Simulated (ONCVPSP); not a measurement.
Logarithmic derivatives: hydrogen, ONCV

```json
{"Element": "H (Z = 1)", "Generator": "ONCVPSP 4.0.1", "Type": "optimised norm-conserving Vanderbilt (ONCV)", "Functional": "PBE", "Relativity": "fully relativistic", "Frozen core": "none", "Valence charge": "1", "Reference configuration": "1s1", "Partial waves": "1s: rc 0.80 bohr, ncon 5, nbas 9, qcut 7.2 1/bohr, 2 projectors, debl 1.2 Ha; p scattering state at 0.07 Ha: rc 0.70 bohr, ncon 3, nbas 6, qcut 12.3 1/bohr, 2 projectors, debl 1 Ha", "Local potential": "polynomial inside 0.45 bohr (lpopt 4, dvloc0 0 Ha)", "Core correction": "none"}
```

Open shells are filled in proportion to 2j + 1.

The phase is arctan(r·R′/R) of the radial function R(r), unwrapped; energies in Ha, scanned from -2 to 5 Ha. A pole is an energy at which the radial function vanishes at the test radius. The pseudo phase is shifted by a multiple of π to meet the all-electron one at the reference energy, and phase errors are pseudo minus all-electron; the curves can meet again beyond the range given. Levels narrower than the energy grid can be missing from the lists of poles.

| channel | radius (bohr) | reference energy (Ha) | poles, all-electron | poles, pseudo | unbroken range about the reference energy with phases within 0.05 rad | phase error 1 Ha above the reference energy (rad) |
| --- | --- | --- | --- | --- | --- | --- |
| s | 0.81 | -0.24 | 4.59 | 4.59 | the whole range | -0.000 |
| p3/2 | 0.71 | 0.07 | none | none | the whole range | -0.000 |
| p1/2 | 0.71 | 0.07 | none | none | the whole range | -0.000 |

Phases in the s channel:

```tsv
E (Ha)	all-electron	pseudo
-1.98	0.166	0.166
-1.80	0.084	0.084
-1.62	-0.002	-0.002
-1.44	-0.091	-0.091
-1.26	-0.182	-0.182
-1.08	-0.275	-0.275
-0.90	-0.366	-0.366
-0.72	-0.456	-0.456
-0.54	-0.542	-0.542
-0.36	-0.624	-0.624
-0.18	-0.701	-0.701
0.00	-0.773	-0.773
0.18	-0.840	-0.840
0.36	-0.902	-0.902
0.54	-0.959	-0.959
0.72	-1.011	-1.011
0.90	-1.059	-1.059
1.08	-1.104	-1.104
1.26	-1.144	-1.144
1.44	-1.182	-1.182
1.62	-1.217	-1.217
1.80	-1.249	-1.249
1.98	-1.279	-1.279
2.16	-1.307	-1.307
2.34	-1.333	-1.333
2.52	-1.358	-1.358
2.70	-1.381	-1.381
2.88	-1.403	-1.403
3.06	-1.424	-1.424
3.24	-1.444	-1.444
3.42	-1.463	-1.463
3.60	-1.481	-1.481
3.78	-1.498	-1.498
3.96	-1.515	-1.515
4.14	-1.532	-1.532
4.32	-1.548	-1.548
4.50	-1.563	-1.563
4.68	-1.578	-1.578
4.86	-1.593	-1.593
```

Time and hardware: the ONCVPSP run behind this needed 1.8 s on one thread (processor not recorded).
